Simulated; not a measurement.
Calculated with an electronic-structure code (gas phase, PBE0-D4/def2-TZVP geometries, no zero-point term in ΔE). CCSD(T)/CBS adds triple-zeta CCSD(T) − MP2 to the extrapolated MP2 energy (def2 sets, frozen cores). This one scheme is used for every species. Functionals use def2-TZVPP. Scalar relativity is left out up to krypton.

`[SiH3][N]([SiH3])[Cu]` + `c1ccccc1` → `[Cu][c]1ccccc1` + `[SiH3]N[SiH3]`  (formal exchange of groups at a Cu–N bond)

| species | B2PLYP energy (Eh) |
| --- | --- |
| `[SiH3][N]([SiH3])[Cu]` | -2277.37111 |
| `c1ccccc1` | -232.12231 |
| `[Cu][c]1ccccc1` | -1871.74605 |
| `[SiH3]N[SiH3]` | -637.73404 |

Question: Work out ΔE.

Answer: ΔE = (-1871.74605) + (-637.73404) − (-2277.37111) − (-232.12231) = 0.01333 Eh = +8.4 kcal/mol. CCSD(T)/CBS gives +10.9 kcal/mol.

Largest T1 diagnostic among the species: 0.026, so the coupled-cluster value is less sure than usual.

In def2-TZVPP, CCSD(T) changes the Hartree–Fock value by −6.9 kcal/mol (the triples alone add −1.6 kcal/mol) and MP2 changes it by −7.7 kcal/mol. At CCSD(T), def2-SVP lies +2.3 kcal/mol from the extrapolated value and def2-TZVPP −0.7 kcal/mol.

Wall times of runs on species here: PBE0-D4/def2-TZVP vibrational analysis (3 runs), 2.2 to 3.6 min each. They ran on 2 to 4 threads of AMD EPYC 7R13 or Arm Neoverse V2 (where recorded), plus one NVIDIA H100 GPU for one of the runs. Some shared hosts and GPUs; development build.
